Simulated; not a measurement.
Mulliken charges of CH6BBrSi, SMILES `B[SiH2]CBr` from r2SCAN/def2-TZVPP (PBE0-D4/def2-TZVP geometry).

| atom | x (Å) | y (Å) | z (Å) | charge (e) |
| --- | --- | --- | --- | --- |
| B1 | -0.282 | 1.864 | 0.383 | -0.035 |
| Si2 | -0.205 | -0.131 | 0.628 | 0.220 |
| C3 | 0.415 | -1.050 | -0.896 | -0.179 |
| Br4 | 0.457 | -2.969 | -0.577 | -0.145 |
| H5 | 0.024 | 2.420 | -0.631 | 0.025 |
| H6 | -0.654 | 2.548 | 1.292 | 0.019 |
| H7 | 0.697 | -0.447 | 1.771 | -0.061 |
| H8 | -1.569 | -0.631 | 0.960 | -0.061 |
| H9 | -0.230 | -0.895 | -1.761 | 0.108 |
| H10 | 1.430 | -0.760 | -1.167 | 0.108 |

By hand: the dipole of these point charges (1 e Å = 4.8032 D).

Σ q r = (-0.005, 0.520, -0.105) e Å, of length 0.531 e Å = 2.55 D.

How does the dipole of the full density compare? (Best estimate.)

The program gave: (0.008, 0.407, -0.114) e Å, 2.03 D; the point charges give 1.26 times that, at 5° from its direction.

Point charges leave out the atoms' own dipoles, such as those of lone pairs, and Mulliken's split depends on the basis, so the two needn't agree.

Wall-clock times of runs on this molecule (10 atoms): PBE0-D4/def2-TZVPP single point, 3.2 s; PBE0-D4/def2-TZVP relaxation, 28 s. They ran on 4 threads of Arm Neoverse V2. The hosts were shared, and the program was a development build.
